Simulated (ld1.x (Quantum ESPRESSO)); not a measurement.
# gold PAW: all-electron and pseudo phase curves

gold (Au), PAW, made with ld1.x (Quantum ESPRESSO) 7.5 (PBE, scalar-relativistic). Core [Kr] 4d10 4f14 5s2, reference 5p6 5d10 6s1 6p0. Waves: 6s (bound): rcut 1.70, rcutus 2.05 bohr; 6s channel at 0.8 Ry: rcut 1.70, rcutus 2.05 bohr; 5p (bound): rcut 1.55, rcutus 1.90 bohr; 6p (bound, empty): rcut 1.55, rcutus 1.90 bohr; 5d (bound): rcut 1.65, rcutus 1.80 bohr; 5d channel at 0.15 Ry: rcut 1.65, rcutus 1.80 bohr. Local part: all-electron potential smoothed inside 1.55 bohr (lloc = -2). Core correction: Bessel-smoothed model core inside 1.30 bohr. Augmentation charge: BESSEL, radius 1.20 bohr.

The phase is arctan(r·u′/u) with u = r·R(r), unwrapped; energies in Ry, scanned from -6 to 5 Ry. A pole is an energy at which the radial function vanishes at the test radius. The pseudo phase is shifted by a multiple of π to meet the all-electron one at the reference energy, and phase errors are pseudo minus all-electron; the curves can meet again beyond the range given. Levels narrower than the energy grid can be missing from the lists of poles. n/a: not evaluated, since a narrow level or a reset projector energy made the automatic matching unsafe.

For each channel, where are the poles, and over which energies does the pseudopotential scatter like the atom?

| channel | radius (bohr) | reference energy (Ry) | poles, all-electron | poles, pseudo | unbroken range about the reference energy with phases within 0.05 rad | phase error 1 Ry above the reference energy (rad) |
| --- | --- | --- | --- | --- | --- | --- |
| s | 2.25 | -0.42 | 3.29 | 3.29 | n/a | n/a |
| p | 2.25 | -0.06 | -4.27 | -4.27 | the whole range | -0.006 |
| d | 2.25 | -0.51 | 0.20 | 0.20 | the whole range | -0.000 |

Note: ghost state, extra bound levels that the all-electron valence spectrum of the same l lacks: s at -36.9 eV. A true bound ghost makes a file unfit for plane-wave use.

Phases in the p channel:

```tsv
E (Ry)	all-electron	pseudo
-6.00	1.357	1.356
-5.74	1.346	1.345
-5.48	1.331	1.331
-5.22	1.308	1.308
-4.96	1.266	1.265
-4.70	1.128	1.127
-4.44	-1.083	-1.083
-4.18	-1.636	-1.636
-3.92	-1.711	-1.711
-3.66	-1.745	-1.745
-3.40	-1.767	-1.767
-3.14	-1.785	-1.785
-2.88	-1.801	-1.802
-2.62	-1.817	-1.818
-2.36	-1.834	-1.834
-2.10	-1.851	-1.852
-1.84	-1.871	-1.871
-1.58	-1.893	-1.894
-1.32	-1.919	-1.919
-1.06	-1.950	-1.950
-0.80	-1.987	-1.987
-0.54	-2.033	-2.033
-0.28	-2.093	-2.093
-0.02	-2.171	-2.171
0.24	-2.280	-2.280
0.50	-2.436	-2.437
0.76	-2.662	-2.666
1.02	-2.981	-2.989
1.28	-3.362	-3.377
1.54	-3.715	-3.733
1.80	-3.978	-3.997
2.06	-4.160	-4.178
2.32	-4.285	-4.303
2.58	-4.375	-4.392
2.84	-4.442	-4.459
3.10	-4.494	-4.510
3.36	-4.534	-4.552
3.62	-4.568	-4.586
3.88	-4.596	-4.615
4.14	-4.620	-4.640
4.40	-4.640	-4.662
4.66	-4.659	-4.682
4.92	-4.675	-4.701
```

Cost: the run behind this took 2.7 s on one thread (processor not recorded).
